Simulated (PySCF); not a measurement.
# Computed properties of Si(H)(F)(Cl)(OMe) (CH₄ClFOSi), SMILES F[SiH](Cl)OC

Si(H)(F)(Cl)(OMe) (CH₄ClFOSi), SMILES CO[SiH](F)Cl. Geometry: B3LYP-D3(BJ)/def2-SVP. This is a generated structure with no PubChem entry under its InChIKey; it may be hypothetical. Other conformers were not sampled. All values are computed for the isolated molecule unless a solvent is named; none is compared with measurement here.

**Structure.** All 21 harmonic modes at B3LYP-D3(BJ)/def2-SVP (PySCF) are real, so it is a minimum. With heavy atoms numbered as in [SiH:1]([F:2])([Cl:3])[O:4][CH3:5], the shortest bond between them is O4–C5 at 1.416 Å and the longest Si1–Cl3 at 2.046 Å.

**Vibrations.** The strongest infrared lines (harmonic, unscaled, degenerate partners summed) lie at 1151 cm⁻¹ (242 km/mol, O 38 %, C 30 %, H 29 %), 851 cm⁻¹ (231 km/mol, H 61 %, Si 24 %, F 10 %), 936 cm⁻¹ (217 km/mol, Si 45 %, F 32 %, H 18 %). The softest mode is at 38 cm⁻¹ and the zero-point energy is 35.2 kcal/mol.

**Electronic structure.** CAM-B3LYP/def2-TZVP (PySCF) places the frontier levels at -10.45 and 1.64 eV, a gap of 12.09 eV, and gives a dipole moment of 2.35 D and a mean polarisability of 49.6 bohr³. PBE/def2-TZVP (PySCF) at the same geometry gives -7.37 and -0.20 eV, so its gap is 4.92 eV narrower. An orbital gap is neither the optical nor the fundamental gap.

**Excitations.** TDDFT-PBE0/def2-SVPD (PySCF) has S1 at 8.02 eV (155 nm, f = 0.013, weak); the most intense of the 10 singlets computed lies at 8.57 eV (f = 0.08). T1 (TDA) is at 7.79 eV. TDDFT-PBE/def2-SVPD (PySCF) puts S1 at 7.01 eV. No vertical singlet excitation falls in the visible range (under 3.1 eV).

**NMR.** GIAO shifts at KT2/pcSseg-1 (PySCF) (non-relativistic, atoms alike by connectivity averaged): ¹³C at 56.3 ppm against TMS; ¹H from 4.2 to 5.6 ppm against TMS; ²⁹Si at -23.3 ppm against TMS; ¹⁹F at -156.8 ppm against CFCl3. Without spin–orbit terms, shifts of atoms bonded to Cl or Br come out too high.

**Solvation.** SMD-B3LYP/def2-SVP (PySCF) gives -0.6 kcal/mol in water, -3.7 kcal/mol in acetone, -2.3 kcal/mol in n-hexane (1 M in both phases, gas-phase geometry); of these solvents acetone holds the molecule best.
